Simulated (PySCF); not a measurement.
Caution: the restricted solution is unstable towards spin-unrestricted or complex orbitals, so a lower solution exists.

# C$_{2}$H$_{3}$B (charge 0, multiplicity 1)

Method: PySCF with B3LYP-D3(BJ)/def2-TZVP. In this run the bonds changed from the drawn structure B1=CC1.

The HOMO is -6.46 eV. The dipole moment is 0.178 e·Å. The LUMO is -3.93 eV, the HOMO–LUMO gap is 2.54 eV and the total energy comes out as -102.7639 Ha. The cost comes out as around 12 core-seconds (rough).

```xyz
6

B      0.2830     0.0109     0.0219
C      1.6254     0.0557     0.1277
C     -1.1417    -0.0389    -0.0904
H      2.6891     0.0914     0.2140
H     -1.6518    -0.2193    -1.0308
H     -1.8040     0.1002     0.7576
```
